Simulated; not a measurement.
Reactions of C2H5BClFO (`CCOB(F)Cl`).

Computed with an electronic-structure code on PBE0-D4/def2-TZVP structures; ΔE is electronic, products minus reactants. CCSD(T)/CBS is the MP2 limit (def2-TZVPP, def2-QZVPP) plus CCSD(T) − MP2 in def2-TZVPP, frozen cores. This one scheme is used for every species. DFT in def2-TZVPP. B3LYP here is the variant with VWN-RPA as its local correlation; programs differ in this. def2 core potentials past Kr. For Ga, Ge, In, Se outer-core shells are correlated without core-valence functions, which leaves a few kJ/mol of doubt a bond. Scalar relativity is left out up to krypton. One conformer a species, not always the lowest.

| reaction | MP2/CBS(def2) (eV) | B3LYP-D4 (eV) |
| --- | --- | --- |
| `CCOB(F)Cl` + `O[SiH2][SiH](Cl)Cl` → `CCOBF` + `O[SiH](Cl)[SiH](Cl)Cl` | -0.33 | -0.30 |
| `CCOB(F)Cl` + `C[SiH3]` → `C[SiH2]B(F)Cl` + `CCO` | 1.70 | 1.68 |
| `CCOB(F)Cl` + `[SeH][InH2]` → `FB(Cl)[SeH]` + `CC[O][InH2]` | 1.73 | 1.80 |
| `CCOB(F)Cl` + `[CH3][GaH][N]=C=O` → `CCOB(C)F` + `O=C=[N][GaH][Cl]` | -0.51 | -0.57 |
| `CCOB(F)Cl` + `[CH3][GeH]([NH2])[F]` → `NB(F)Cl` + `CC[O][GeH]([CH3])[F]` | -0.06 | -0.08 |
| `CCOB(F)Cl` + `[SH][Al]([Cl])[Cl]` → `C[S][Al]([Cl])[Cl]` + `COB(F)Cl` | 0.33 | 0.31 |
| `CCOB(F)Cl` + `[NH2][AlH][SiH2]S` → `CS[SiH2][AlH][NH2]` + `COB(F)Cl` | 0.27 | 0.26 |
| `CCOB(F)Cl` + `CNC(C)C` → `CC(C)NB(F)Cl` + `CCOC` | 0.20 | 0.15 |

**Question.** Give the CCSD(T)/CBS values in the same order. (An estimate is asked.)

**Answer.** The program gave: -0.30, 1.65, 1.74, -0.55, -0.05, 0.34, 0.29, 0.19 eV.

Largest T1 diagnostic: 0.016, for `CC[O][InH2]`.

Wall-clock times of runs on species here (5 to 16 atoms): PBE0-D4/def2-TZVPP single point (24 runs), 0.7 to 17 s each on 2 to 4 threads, plus one NVIDIA H100 GPU for 4 of the runs; PBE0-D4/def2-TZVP vibrational analysis (19 runs), 18 s to 5.3 min each on 2 to 4 threads. They ran on various AMD EPYC, Arm Neoverse and Intel Xeon processors (where recorded). Some hosts and some GPUs were shared with other jobs. The program was a development build.
